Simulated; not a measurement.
Reaction (redistribution): `B[CH](C)[ZnH]` + `[OH][SnH]([F])[F]` → `[BH2][SnH]([OH])[F]` + `C[CH](F)[ZnH]`

Program: an electronic-structure code. Geometries: PBE0-D4/def2-TZVP. ΔE: electronic, gas phase. CCSD(T)/CBS adds triple-zeta CCSD(T) − MP2 to the extrapolated MP2 energy (def2 sets, frozen cores). DFT in def2-TZVPP. B3LYP here is the variant with VWN-RPA as its local correlation; programs differ in this. def2 core potentials past Kr. For Sn outer-core shells are correlated without core-valence functions, which leaves a few kJ/mol of doubt a bond. Scalar relativity is left out up to krypton. One conformer a species, not always the lowest.

`B[CH](C)[ZnH]`:

Cartesian coordinates in Å:
```
B 0.259 -1.283 -0.631
C -0.368 0.047 -0.416
C 0.375 1.365 -0.353
Zn -0.621 -0.722 1.482
H -0.436 -2.258 -0.786
H 1.450 -1.432 -0.528
H -1.434 0.159 -0.652
H -0.036 2.076 0.372
H 0.329 1.861 -1.328
H 1.431 1.212 -0.118
H -0.951 -1.026 2.958
```

`[OH][SnH]([F])[F]`:

Z-matrix (Å, degrees):
```
Sn
F 1 1.904
F 1 1.904 2 102.4
O 1 1.929 2 107.5 3 -113.1
H 1 1.682 2 112.3 3 120.7
H 4 0.961 1 113.7 2 55.1
```

`[BH2][SnH]([OH])[F]`:

Z-matrix (Å, degrees):
```
Sn
O 1 1.959
F 1 1.932 2 103.4
B 1 2.245 2 106.6 3 115.4
H 1 1.710 2 109.7 3 -108.6
H 2 0.960 1 113.4 3 52.0
H 4 1.190 1 119.8 2 -129.0
H 4 1.191 1 119.6 2 51.4
```

`C[CH](F)[ZnH]`:

```xyz
9

C     0.657   -0.477    0.809
C    -0.564    0.118    0.151
F    -1.547   -0.894    0.047
Zn   -0.322    0.851   -1.672
H     1.116   -1.257    0.197
H     1.406    0.303    0.976
H     0.406   -0.916    1.781
H    -0.995    0.875    0.817
H    -0.156    1.398   -3.106
```

Problem. Is it downhill or uphill in electronic energy at CCSD(T)/CBS, and by how much? (Best estimate.)

Solution. The calculation gave: Uphill: ΔE = +52.3 kcal/mol.

Problem. What do these levels give: PBE-D4, PBE0-D4, B3LYP-D4, ωB97X-V, PBE, PBE0, HF/def2-TZVPP, SCS-MP2/def2-TZVPP, CCSD/def2-TZVPP, HF/def2-QZVPP, SCS-MP2/def2-QZVPP, CCSD/CBS(def2)? (An estimate is asked.)

Solution. Computed: PBE-D4 50.9, PBE0-D4 50.8, B3LYP-D4 49.0, ωB97X-V 48.8, PBE 50.3, PBE0 50.3, HF/def2-TZVPP 45.4, SCS-MP2/def2-TZVPP 52.0, CCSD/def2-TZVPP 49.8, HF/def2-QZVPP 46.5, SCS-MP2/def2-QZVPP 52.9, CCSD/CBS(def2) 50.7 kcal/mol.

Largest T1 diagnostic among the species: 0.015.

The D4 term adds +1.0 kcal/mol with B3LYP and +0.5 kcal/mol with PBE0; it sums over pairs of atoms, weighted by their polarisabilities, and B3LYP, whose exchange is more repulsive, gets the larger term. In def2-TZVPP, CCSD(T) changes the Hartree–Fock value by +6.0 kcal/mol (the triples alone add +1.6 kcal/mol) and MP2 by +9.3 kcal/mol.

Wall-clock times of runs on species here (6 to 11 atoms): PBE-D4/def2-TZVPP single point (4 runs), 2 to 2.8 s each on 2 to 4 threads; PBE0-D4/def2-TZVPP single point (4 runs), 2.5 to 3.6 s each on 2 to 4 threads; wB97X-V/def2-TZVPP single point (4 runs), 6 to 9 s each on 2 to 4 threads; MP2/def2-QZVPP single point (2 runs), 13 to 17 s each on 2 threads; PBE0-D4/def2-TZVP vibrational analysis (2 runs), 77 s to 1.9 min each on 2 threads; CCSD(T)/def2-TZVPP single point (2 runs), 90 s to 2.2 min each on 2 threads. They ran on AMD EPYC 7R43 or Arm Neoverse V2 (where recorded). Some hosts were shared with other jobs. The program was a development build.
